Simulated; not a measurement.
Reactions of CH5BS, SMILES `CBS`.

Isolated molecules relaxed with PBE0-D4/def2-TZVP; ΔE leaves out vibrations. CCSD(T)/CBS is the MP2 limit (def2-TZVPP, def2-QZVPP) plus CCSD(T) − MP2 in def2-TZVPP, frozen cores. This one scheme is used for every species. For Ge, Se outer-core shells are correlated without core-valence functions, which leaves a few kJ/mol of doubt a bond. Scalar relativity is left out up to krypton. One conformer a species, not always the lowest.

Question: Order these by ΔE at CCSD(T)/CBS, lowest first. (An estimate is asked.)
A. `CBS` + `N=C[SeH]` → `C[Se]C=N` + `BS`
B. `CBS` + `F[Si](F)(S)S` → `CBF` + `F[Si](S)(S)S`
C. `CBS` + H–F → `CBF` + H₂S
D. `CBS` + `O[SiH2]F` → `F[SiH2]OBS` + CH₄
E. `CBS` + `C#CN` → `C#CNC` + `BS`
F. `CBS` + `[SH][GeH3]` → `CB[S][GeH3]` + H₂S
G. `CBS` + `C[SiH2]N` → `CBN[SiH2]C` + H₂S
H. `CBS` + CH₃NH₂ → `CNBS` + CH₄

Answer: H (-122.2 kJ/mol), D (-114.1 kJ/mol), C (-50.3 kJ/mol), G (-41.1 kJ/mol), F (+0.3 kJ/mol), B (+30.2 kJ/mol), A (+45.7 kJ/mol), E (+76.7 kJ/mol).

Largest T1 diagnostic: 0.015, for `BS`.

Wall-clock times of runs on species here: PBE0-D4/def2-TZVP vibrational analysis (18 runs), 1.2 s to 3.6 min each. They ran on 2 to 4 threads of various AMD EPYC and Arm Neoverse processors (where recorded). Some shared hosts; development build.
